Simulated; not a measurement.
Ca4+, configuration [Ne] 3s2 3p4.

Calculated with a radial shooting solver on a logarithmic mesh with Libxc functionals: Dirac Kohn-Sham, exchange-only PBE, spin-unpolarised, spherical densities, finite nucleus; open shells fill j = l - 1/2 first; Fermi nuclear charge, rms radius 3.4776 fm.

Energy parts (Ry):
total: -1349.25683
kinetic: 1361.33400
electron-nucleus: -3144.72952
Hartree: 501.59371
exchange: -67.45503

Orbitals (lengths in bohr, moments of r in powers of bohr; r(90%) holds 90 % of the orbital's charge):
\begin{tabular}{lrrrrr}
orbital & occ. & eigenvalue (Ry) & <r> & r(90%) & small-component weight \\ \hline
1s1/2 & 2 & -294.5978 & 0.07684 & 0.137 & 5.11e-03 \\
2s1/2 & 2 & -34.57813 & 0.3637 & 0.566 & 8.59e-04 \\
2p1/2 & 2 & -28.93563 & 0.3253 & 0.537 & 8.38e-04 \\
2p3/2 & 4 & -28.66312 & 0.3278 & 0.540 & 8.31e-04 \\
3s1/2 & 2 & -7.06638 & 1.098 & 1.63 & 1.86e-04 \\
3p1/2 & 2 & -5.61489 & 1.160 & 1.76 & 1.64e-04 \\
3p3/2 & 2 & -5.58079 & 1.166 & 1.77 & 1.63e-04 \\
\end{tabular}

The highest occupied level is 3p3/2 at -75.931 eV. Summed over all electrons, <r^2> = 10.17 bohr^2, which gives a Langevin (diamagnetic) susceptibility term of -8.06 x 10^-6 cm^3/mol. The electron density at the nucleus is 6171 e/bohr^3.

Time and hardware: the calculation behind this took 0.09 s of wall time on one thread of Arm Neoverse N1. The host was shared with other jobs.
